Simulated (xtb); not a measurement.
Someone meant to run GFN2-xTB with ALPB(water) in xtb 6.7.1 on C3H8ClSi (SMILES [CH2][Si](C)(C)Cl), doublet, geometry from GFN2-xTB.

Here is a job for xtb.
```
$ xtb mol.xyz --gfn 2 --chrg 0 --uhf 1 --alpb water --json

# file mol.xyz
12

C    -0.70584325    1.70340527   -0.82508452
Si   -0.09463673    0.04094741   -0.30697374
C     1.45040532   -0.48913705   -1.30131529
C    -1.43449923   -1.30658142   -0.52096936
Cl    0.41693889    0.12177942    1.66897369
H    -0.76081437    2.54021788   -0.15171481
H    -1.03515054    1.90823411   -1.82795246
H     2.27077492    0.20649700   -1.15373599
H     1.23235521   -0.52517622   -2.36360615
H    -1.05909208   -2.28228528   -0.22593610
H    -2.30914169   -1.09123296    0.08509850
H    -1.75498966   -1.37164729   -1.55555086
```

What the program printed (banner, timings and long lists left out):

```
   ID    Z sym.   atoms
    1    6 C      1, 3, 4
    2   14 Si     2
    3   17 Cl     5
    4    1 H      6-12

           -------------------------------------------------
          |                Calculation Setup                |
           -------------------------------------------------

           -------------------------------------------------
          |                 G F N 2 - x T B                 |
           -------------------------------------------------

      * Solvation model:               ALPB
        Solvent                        water
        Parameter file                 internal GFN2-xTB/ALPB
        Dielectric constant                8.0200E+01
        Reference state                gsolv [1 M gas/solution]
        Free energy shift                  1.0808E-03 Eh       6.7819E-01 kcal/mol
        Temperature                        2.9815E+02 K
        Density                            1.0000E+00 kg/L
        Solvent mass                       1.8000E+01 g/mol
        Interaction kernel             P16
        Born radius scaling (c1)           1.4744E+00
        Born radii integrator          GBOBC
        Born offset                        0.0000E+00 a0       0.0000E+00 AA
        H-bond correction              true
        Ion screening                  false
        Surface tension                    1.0000E-05 Eh       1.5569E+01 dyn/cm
        Grid points                               230 per atom

          ...................................................
          :                      SETUP                      :
          :.................................................:
          :  # basis functions                  39          :
          :  # atomic orbitals                  37          :
          :  # shells                           19          :
          :  # electrons                        30          :
          :  max. iterations                   250          :
          :  Hamiltonian                  GFN2-xTB          :
          :  restarted?                      false          :
          :  GBSA solvation                   true          :
          :  PC potential                    false          :
          :  electronic temp.          300.0000000     K    :
          :  accuracy                    1.0000000          :
          :  -> integral cutoff          0.2500000E+02      :
          :  -> integral neglect         0.1000000E-07      :
[...]
         :: total energy             -16.143887378057 Eh    ::
[...]
    10   1 H        0.925     0.042     2.419     2.432
    11   1 H        0.925     0.037     2.488     2.467
    12   1 H        0.925     0.036     2.509     2.477

 Mol. C6AA /au·bohr⁶  :       2234.235608
 Mol. C8AA /au·bohr⁸  :      76692.971907
 Mol. α(0) /au        :         78.157926

Wiberg/Mayer (AO) data.
largest (>0.10) Wiberg bond orders for each atom

 ---------------------------------------------------------------------------
     #   Z sym  total        # sym  WBO       # sym  WBO       # sym  WBO
 ---------------------------------------------------------------------------
     1   6 C    3.906 --     2 Si   1.185     7 H    0.980     6 H    0.974
                             3 C    0.655
     2  14 Si   3.989 --     1 C    1.185     3 C    1.041     5 Cl   0.872
                             4 C    0.846
     3   6 C    3.769 --     2 Si   1.041     9 H    0.986     8 H    0.981
                             1 C    0.655
     4   6 C    3.986 --    12 H    0.998    11 H    0.990    10 H    0.985
                             2 Si   0.846
     5  17 Cl   0.999 --     2 Si   0.872
     6   1 H    0.990 --     1 C    0.974
     7   1 H    0.991 --     1 C    0.980
     8   1 H    0.997 --     3 C    0.981
     9   1 H    0.996 --     3 C    0.986
    10   1 H    0.998 --     4 C    0.985
    11   1 H    0.999 --     4 C    0.990
    12   1 H    0.999 --     4 C    0.998
 ---------------------------------------------------------------------------

Topologies differ in total number of bonds
Writing topology from bond orders to xtbtopo.mol

molecular dipole:
                 x           y           z       tot (Debye)
 q only:       -0.424       0.516      -1.508
   full:       -0.355       0.511      -1.318       3.705
molecular quadrupole (traceless):
                xx          xy          yy          xz          yz          zz
 q only:        0.252      -1.017       2.963      -1.094      -1.720      -3.215
  q+dip:       -0.451      -0.587       3.250      -1.550      -2.240      -2.799
   full:       -0.445       0.485       2.250      -1.095      -2.070      -1.805

           -------------------------------------------------
          | TOTAL ENERGY              -16.143887378057 Eh   |
          | GRADIENT NORM               0.046425923451 Eh/α |
          | HOMO-LUMO GAP               0.685593505588 eV   |
           -------------------------------------------------

normal termination of xtb
```

### Question
What went wrong, and how is it mended?

### Answer
The line of atom 9 (H) was lost. The run ends without an error, but with the wrong result: -16.14389 Eh against -16.72838 Eh for the correct input (366.8 kcal/mol). Signs: gap 0.69 eV in place of 5.17 eV; gradient norm 0.046 Eh/bohr in place of 0.015 Eh/bohr. Mend: put the missing hydrogen line back.
```diff
 # file mol.xyz
-12
+13
+H      1.79263419    -1.47424205    -0.99730754
```
